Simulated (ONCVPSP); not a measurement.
**At: ONCV pseudisation with LDA (Perdew-Zunger), scalar-relativistic reference atom.**

ONCVPSP 4.0.1 was run on this input:

```
# ATOM AND REFERENCE CONFIGURATION
# atsym  z   nc   nv     iexc    psfile
  At 85.00   13    2        3      upf
#
#   n    l    f
    1    0    2.00
    2    0    2.00
    2    1    6.00
    3    0    2.00
    3    1    6.00
    3    2   10.00
    4    0    2.00
    4    1    6.00
    4    2   10.00
    4    3   14.00
    5    0    2.00
    5    1    6.00
    5    2   10.00
    6    0    2.00
    6    1    5.00
#
# PSEUDOPOTENTIAL AND OPTIMIZATION
# lmax
    1
#
#   l,   rc,      ep,       ncon, nbas, qcut
    0    1.45    0.00    4    8    5.70
    1    1.45    0.00    4    7    4.80
#
# LOCAL POTENTIAL
# lloc, lpopt,  rc(5),   dvloc0
    1    5    1.45    0.00
#
# VANDERBILT-KLEINMAN-BYLANDER PROJECTORs
# l, nproj, debl
    0    2    2.40
    1    0    3.20
#
# MODEL CORE CHARGE
# icmod, fcfact, rcfact
    3    3.75    1.65
#
# LOG DERIVATIVE ANALYSIS
# epsh1, epsh2, depsh
   -2.00    5.00    0.02
#
# OUTPUT GRID
# rlmax, drl
    6.00    0.01
#
# TEST CONFIGURATIONS
# ncnf
    4
# nvcnf
#   n    l    f
    2
    6    0    2.00
    6    1    4.00
#
    2
    6    0    2.00
    6    1    3.00
#
    2
    6    0    2.00
    6    1    2.00
#
    2
    6    0    1.00
    6    1    5.00
#
```

Command:

```bash
oncvpsp.x < At.dat > At.out
```

The program printed (shortened: citation, most of the input echo, consistency checks and plot data are left out):

```
ONCVPSP  (Optimized Norm-Conservinng Vanderbilt PSeudopotential)
scalar-relativistic version 4.0.1

#   n    l    f        energy (Ha)
    1    0    2.00    -3.5231932E+03
    2    0    2.00    -6.3876335E+02
    2    1    6.00    -5.4329971E+02
    3    0    2.00    -1.5583783E+02
    3    1    6.00    -1.2876768E+02
    3    2   10.00    -1.0242639E+02
    4    0    2.00    -3.6674335E+01
    4    1    6.00    -2.7810168E+01
    4    2   10.00    -1.7952850E+01
    4    3   14.00    -7.1607614E+00
    5    0    2.00    -6.8622200E+00
    5    1    6.00    -4.2961570E+00
    5    2   10.00    -1.4602102E+00
    6    0    2.00    -7.2260776E-01
    6    1    5.00    -2.5188985E-01

Reference configufation results
  iterations    24
  all-electron total energy (Ha)   -2.28559670D+04

Begin loop to  construct optimized pseudo wave functions
and semi-local pseudopoentials for all angular momenta

   Wellstate for l =  0  n =  7
     eigenvalue =   1.6774
     asymptotic potential =   2.1774
     half-point radius =  2.5254

Calculating optimized projector #   1

 for l=   0

    Fraction of norm inside rc  0.205836
    Optimizing pswf for qcut=   5.70 a_B^-1,  ecut=  16.24 Ha

optimize: ERROR ps0norm > uunorm, code will stop
```

The run stopped because the continuity conditions at rc already need more norm inside rc than the all-electron wave has, so norm conservation cannot be met.

The run took about 0.25 s on one core of a shared server CPU.
